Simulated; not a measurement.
Input (wB97X/def2-TZVPD):

Input:
```yaml
crystal:
  periodic: [false, false, false]
  atoms:
    - {symbol: Mg, position_ang: [0.00000000, 0.00000000, 0.00000000]}
    - {symbol: Cl, position_ang: [-0.00000000, -0.00000000, -2.17569806]}
    - {symbol: Cl, position_ang: [0.00000000, 0.00000000, 2.17569806]}
basis:
  gaussian:
    orbitals: def2-TZVPD
hamiltonian:
  xc: {name: wB97X}
total_charge: -1
magnetization: {spin_polarized: true, initial_magnetization: 1}
```

Output:

```
WARN dft: RAYON_NUM_THREADS=1 ignored (pool sized by the plan → 1); use --threads N
Functional definition: wB97X
integrals: 0.08 GiB planned
886 factors; their error is unknown
integrals: 0.11 GiB planned
232 factors; integrals over basis functions are off by at most 3.6e-5 eV
mean field: 0.87 GiB planned
mean field evaluation 1: about -30494.1703 eV, gradient 7.5e0 eV
mean field evaluation 2: about -30494.5489 eV, gradient 4.1e0 eV
mean field evaluation 4: about -30494.6380 eV, gradient 2.7e-1 eV
mean field evaluation 8: about -30494.6958 eV, gradient 5.8e-2 eV
mean field evaluation 16: about -30494.6958 eV, gradient 3.6e-5 eV
mean field -30494.69580992 eV, -1120.6594009673 hartree, gradient 3.6e-5 eV, S^2 0.751475; 1 other end points of the search recorded, 0 dependent functions left out
reference -30494.69580901 eV, -1120.6594009340 hartree; 24, 23 occupied and 103, 104 virtual orbitals, 886 factors
Total energy: -30494.69580901 eV, -1120.6594009340 hartree
```
